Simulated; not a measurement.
Program: an electronic-structure code. Geometries: PBE0-D4/def2-TZVP. ΔE: electronic, gas phase. CBS: MP2 limit from def2 TZ/QZ plus the TZ coupled-cluster correction, frozen cores. Functionals use def2-TZVPP. B3LYP here is the variant with VWN-RPA as its local correlation; programs differ in this. Scalar relativity is left out up to krypton. Each species was taken in one conformer, which may not be the lowest.

`N[CH2][ZnH]` + `FCN[SiH2]F` → `FC[NH][ZnH]` + `NC[SiH2]F`  (redistribution)

Question: Is it downhill or uphill in electronic energy at CCSD(T)/CBS, and by how much? (Estimate.)

Answer: The calculation gave: Uphill: ΔE = +3.0 kcal/mol.

Question: What do these levels give: PBE0-D4, B3LYP-D4, ωB97M-V, r2SCAN, B3LYP, MP2/CBS(def2)? (Estimate.)

Answer: Computed: PBE0-D4 3.1, B3LYP-D4 3.3, ωB97M-V 3.4, r2SCAN 2.7, B3LYP 3.3, MP2/CBS(def2) 3.1 kcal/mol.

Largest T1 diagnostic among the species: 0.015.

Wall times of runs on species here: PBE0-D4/def2-TZVP vibrational analysis (2 runs), 1.8 to 2.5 min each. They ran on 2 threads of Arm Neoverse V1 or Arm Neoverse V2. Shared hosts; development build.
